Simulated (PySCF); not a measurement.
Dipole moment and polarisability of `C=C1C=C(Cl)C=C1F`

C6H4ClF.
Numbering: `[CH2:1]=[C:2]1[CH:3]=[C:4]([Cl:5])[CH:6]=[C:7]1[F:8]` (hydrogens: H9, H10 on C1; H11 on C3; H12 on C6)

Geometry (GFN2-xTB, normal-mode sample at 600 K, Å), atoms numbered from 1 in this order:
```
atom  x, y, z in Å
C1    -1.3964    0.3552   -1.4701
C2    -0.4160    0.1328   -0.5963
C3     0.7468   -0.6681   -0.5504
C4     1.3594   -0.6853    0.6471
Cl5    2.6928   -1.5972    1.0000
C6     0.5155    0.1385    1.5787
C7    -0.4814    0.6862    0.7684
F8    -1.3457    1.5399    1.3211
H9    -1.4469   -0.0580   -2.5429
H10   -2.2832    0.8372   -0.9812
H11    1.0818   -1.2397   -1.4883
H12    0.8314    0.3944    2.5734
```

Level: PBE0/def2-SVPD (PySCF), static field, nuclei fixed, core orbitals frozen in the response. The polarisability tensor in these axes (au):

```
x   103.58 -26.32  29.12
y   -26.32  68.56  -3.58
z    29.12  -3.58  97.51
```

Problem. What are the eigenvalues, a third of the trace, and Δα (Δα² = ½Σ(αi − αj)² over the three pairs)?

Solution. Principal values 51.25, 81.20 and 137.20 au; mean 89.88 au = 13.32 Å³ = 14.82 × 10⁻⁴⁰ C²·m²/J; Δα = 75.57 au (84 % of the mean).

Problem. What is the dipole moment, and where does it point?

Solution. (-0.78, -0.18, -1.43) D, 1.64 D in size, pointing from the negative to the positive side. Measured along this direction, the outermost atoms are H12 at the negative end and H9 at the positive end.

Problem. In a dilute gas of rigid molecules at 250 K, how does the orientational term μ²/3kT compare with the electronic polarisability?

Solution. In Gaussian units μ²/3kT = 25.86 Å³ against 13.32 Å³, a ratio of 1.94; the Debye molar polarisation (4π/3)N_A(α + μ²/3kT) is 98.8 cm³/mol, leaving out the vibrational part.

Problem. Find the Langevin capture rate constant for H3+ (3.023 u) meeting this molecule (129.999 u), k = 2.342 × 10⁻⁹ cm³/s × √(α in Å³ / reduced mass in u).

Solution. The reduced mass is 2.95 u, so k = 4.97 × 10⁻⁹ cm³/s. The formula leaves out the permanent dipole, which adds to the capture rate.

Problem. What depolarisation ratio follows for Rayleigh scattering of linearly polarised light, taking the static tensor?

Solution. ρ = 3Δα²/(45ᾱ² + 4Δα²) = 17132.6/(363556 + 22843.5) = 0.0443.

Problem. Along which axes do the principal values lie, and how far do the nuclei extend along each?

Solution. Largest value along (0.75, -0.32, 0.58), where the nuclei span 5.66 Å; middle along (-0.36, 0.54, 0.76), 4.51 Å; least along (0.55, 0.78, -0.29), 0.41 Å. The response follows the extents in order.

Problem. Traceless (Buckingham) quadrupole moment about the centre of nuclear charge: eigenvalues?

Solution. -5.92, -4.52, 10.44 D·Å. The values depend on the origin, since the dipole doesn't vanish. The electronic extent ⟨r²⟩ about the same centre is 1221 bohr², a root-mean-square distance of 2.28 Å for the 66 electrons.

This is a thermally displaced structure (GFN2-xTB, normal-mode sample at 600 K), isolated molecule.

Time and hardware: the TDDFT PBE0/def2-SVPD run behind this (12 atoms in its input) needed 43 s on one thread (processor not recorded).
